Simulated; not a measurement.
Cost and result up the ladder for trans-FeF2(en)2 (C4H16F2FeN4) (27 atoms). Total charge 0; quintet. Geometry: r2SCAN-D4/def2-SVP.

| atom | x (Å) | y (Å) | z (Å) |
| --- | --- | --- | --- |
| C1 | 0.234 | -2.218 | -2.086 |
| C2 | 0.404 | -0.926 | -2.877 |
| C3 | -0.540 | 2.175 | 2.064 |
| C4 | -0.115 | 0.970 | 2.896 |
| F5 | 1.918 | 0.245 | 0.071 |
| F6 | -1.898 | -0.238 | -0.073 |
| Fe7 | 0.011 | 0.002 | 0.000 |
| N8 | 0.660 | -2.030 | -0.705 |
| N9 | -0.293 | 0.172 | -2.218 |
| N10 | 0.065 | 2.121 | 0.739 |
| N11 | -0.419 | -0.268 | 2.190 |
| H12 | 1.626 | -1.690 | -0.627 |
| H13 | 0.561 | -2.885 | -0.159 |
| H14 | 0.774 | -3.027 | -2.621 |
| H15 | -0.836 | -2.493 | -2.073 |
| H16 | 1.478 | -0.666 | -2.914 |
| H17 | 0.074 | -1.111 | -3.920 |
| H18 | -1.289 | -0.022 | -2.062 |
| H19 | -0.200 | 1.043 | -2.737 |
| H20 | 1.089 | 2.049 | 0.768 |
| H21 | -0.197 | 2.924 | 0.171 |
| H22 | -0.297 | 3.095 | 2.635 |
| H23 | -1.637 | 2.151 | 1.932 |
| H24 | 0.978 | 1.009 | 3.053 |
| H25 | -0.593 | 1.052 | 3.894 |
| H26 | -1.409 | -0.348 | 1.930 |
| H27 | -0.147 | -1.088 | 2.731 |

The program on 2 threads of AMD EPYC 7R13 on a shared host and a share (18 GiB) of an NVIDIA H100 80GB HBM3. Times are rough, and most runs start from the orbitals of an earlier one. PBE0-D4/def2-TZVP serves as the yardstick here, not as an exact answer. Differences are given only for rows in sets of like size (and for xTB, whose basis is part of the method), since another set adds its own error. Binding counts from free atoms at the same level (C triplet, F doublet, Fe quintet, N quartet, H doublet; other spins of the atoms weren't run), without zero-point energy or a counterpoise term.

Correlated methods freeze 15 core orbitals; core or outer-core shells of Fe are correlated, in sets that lack core-valence functions. Single mean-field runs in def2-TZVP are fitted with def2-universal-jkfit. No other spin state of charge 0 was run.

Run but left out: HF/STO-3G (⟨S²⟩ 6.91, where a pure state has 6.00).

Correlated methods converge slowly with the basis.

```
                         level  functions  binding energy per atom (eV)  difference from PBE0-D4/def2-TZVP (eV)
           r2SCAN-D4/def2-TZVP        451                          3.84                                   -0.01
             PBE0-D4/def2-TZVP        451                          3.85                                    0.00
PBE-D4/def2-TZVP (with forces)        451                          3.93                                    0.08
                 MP2/def2-TZVP        451                          3.74                                   -0.12
               PBE-D4/def2-SVP        251                          3.99                                       –
             BLYP-D4/def2-TZVP        451                          3.86                                    0.00
              PBE0-D4/def2-SVP        251                          3.90                                       –
```

(1) Estimate how long each takes.

Results:

(1) BLYP-D4/def2-TZVP 6.5 s; PBE-D4/def2-SVP 7 s; PBE0-D4/def2-TZVP 7.5 s; PBE0-D4/def2-SVP 8 s; r2SCAN-D4/def2-TZVP 8 s; PBE-D4/def2-TZVP (with forces) 8.5 s; MP2/def2-TZVP 11 s. On shared hardware such times vary by a factor of up to 3.
